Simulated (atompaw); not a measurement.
**Se (Z = 34) PAW (atompaw): all-electron and pseudo phase curves**

atompaw 4.2.0.5 input, output lines left out:

```
Se 34
GGA-PBESOL scalarrelativistic loggrid 1500 logderivrange -3 5 201
4 4 3 0 0 0
4 1 4
0 0 0
c
c
c
v
c
c
v
c
2
1.80 1.35 1.40 1.70
y
-0.65
n
y
4.1
n
y
0.2
y
2.2
n
custom polynom2 7 10 vanderbiltortho gaussian
3 0 troulliermartins
1.75
1.80
1.80
1.80
1.55
1.55
```

The phase is arctan(r·u′/u) with u = r·R(r), unwrapped; energies in Ry, scanned from -3 to 5 Ry. A pole is an energy at which the radial function vanishes at the test radius. The pseudo phase is shifted by a multiple of π to meet the all-electron one at the reference energy, and phase errors are pseudo minus all-electron; the curves can meet again beyond the range given. Levels narrower than the energy grid can be missing from the lists of poles.

Question: For each channel, where are the poles, and over which energies does the pseudopotential scatter like the atom?

Answer:

```json
{"channel": "s", "radius (bohr)": "1.81", "reference energy (Ry)": "-1.27", "poles, all-electron": "2.06", "poles, pseudo": "2.06", "unbroken range about the reference energy with phases within 0.05 rad": "the whole range", "phase error 1 Ry above the reference energy (rad)": "+0.000"}
{"channel": "p", "radius (bohr)": "1.81", "reference energy (Ry)": "-0.48", "poles, all-electron": "3.85", "poles, pseudo": "3.85", "unbroken range about the reference energy with phases within 0.05 rad": "the whole range", "phase error 1 Ry above the reference energy (rad)": "-0.000"}
{"channel": "d", "radius (bohr)": "1.81", "reference energy (Ry)": "0.20", "poles, all-electron": "none", "poles, pseudo": "-1.84", "unbroken range about the reference energy with phases within 0.05 rad": "above -1.6", "phase error 1 Ry above the reference energy (rad)": "+0.000"}
```

Note: ghost states, extra bound levels that the all-electron valence spectrum of the same l lacks: s at -589.5 eV, d at -25.5 eV. A true bound ghost makes a file unfit for plane-wave use.

Phases in the d channel:

```csv
E (Ry),all-electron,pseudo
-3.00,1.324,4.410
-2.52,1.290,4.381
-2.04,1.259,4.281
-1.56,1.225,1.253
-1.08,1.184,1.190
-0.60,1.132,1.133
-0.12,1.062,1.062
0.36,0.960,0.960
0.84,0.802,0.802
1.32,0.540,0.541
1.80,0.112,0.112
2.28,-0.420,-0.420
2.76,-0.833,-0.832
3.24,-1.083,-1.081
3.72,-1.235,-1.232
4.20,-1.334,-1.329
4.68,-1.404,-1.397
```

Cost: the atompaw run behind this needed 14 s of wall time on one thread (processor not recorded).
